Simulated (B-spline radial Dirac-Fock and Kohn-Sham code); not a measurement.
Pa¹⁴⁺: eigenvalues, ΔSCF and the reference

System: protactinium as Pa¹⁴⁺ in the configuration 1s2 2s2 2p6 3s2 3p6 3d10 4s2 4p6 4d10 4f14 5s2 5p6 5d9.

The density-functional columns are spherical, spin-unpolarised Dirac-Kohn-Sham results without Breit or QED terms: −ε is minus the orbital energy of the initial state and ΔSCF the difference of two total energies. The reference in the last column comes from Dirac-Fock ΔSCF + Breit + QED. All numbers are from an atomic code on a B-spline grid, in eV; a selection of levels is shown. For the 1s level of heavy atoms much of the gap between ΔSCF and the reference is the Breit and QED part, -708.1 eV here; for other levels the error of the functional can be larger.

| level | LDA −ε | LDA ΔSCF | Dirac-Fock |
| --- | --- | --- | --- |
| K | 112782.4 | 113545.9 | 112842.4 |
| L1 | 21170.0 | 21322.2 | 21360.7 |
| L2 | 20440.7 | 20638.1 | 20560.1 |
| L3 | 16819.2 | 16974.8 | 16977.2 |
| M1 | 5496.9 | 5547.9 | 5616.8 |
| M2 | 5160.0 | 5214.9 | 5255.9 |
| M3 | 4328.0 | 4376.1 | 4425.2 |
| M4 | 3782.6 | 3839.5 | 3855.4 |
| N1 | 1560.2 | 1586.5 | 1633.0 |
| N2 | 1408.1 | 1434.5 | 1470.5 |
| N3 | 1191.7 | 1216.2 | 1252.9 |
| N4 | 946.0 | 970.6 | 992.7 |
| N6 | 583.1 | 607.9 | 608.5 |
| N7 | 572.8 | 597.3 | 598.5 |
| O1 | 516.2 | 531.7 | 544.0 |
| O2 | 456.6 | 471.7 | 478.4 |
| O3 | 403.6 | 417.6 | 425.9 |
| O4,5 | 308.8 | 321.6 | 320.5 |

Values without a named source are computed, but for edge energies of neutral atoms, which are taken from tables.
